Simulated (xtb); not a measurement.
xtb was given this input:
```
$ xtb mol.xyz --gfn 2 --uhf 2 --vipea --json

# file mol.xyz
16

C     -2.78186503     0.23684651    -0.14039591
O     -1.69961912    -0.47020552    -0.68097207
C     -0.43433259    -0.20352678    -0.24939057
C      0.61542253    -0.95639157    -0.85658381
C      1.90597796    -0.76820759    -0.51100788
C      2.24289758     0.23843572     0.52210363
C      1.20405287     0.98512866     1.12672689
C     -0.09393761     0.81036884     0.79295653
H     -3.67008755    -0.14706680    -0.64133420
H     -2.87561608     0.06922139     0.93800899
H     -2.69723092     1.31224785    -0.33029248
H      0.32634537    -1.67946990    -1.60442786
H      2.70654695    -1.32868306    -0.96191413
H      3.26980135     0.38631833     0.80382738
H      1.46928755     1.71472317     1.87982426
H     -0.88138802     1.37843070     1.25763135
```

Q: The run starts from anisole in its triplet state (`--uhf 2`), an excited state, as the ground state is a singlet. What does it give for the vertical ionisation energy (with the method's empirical shift), vertical electron affinity (with the method's empirical shift)?

A: 
The vertical ionisation energy (with the method's empirical shift) is 4.36 eV and the vertical electron affinity (with the method's empirical shift) is 1.99 eV.
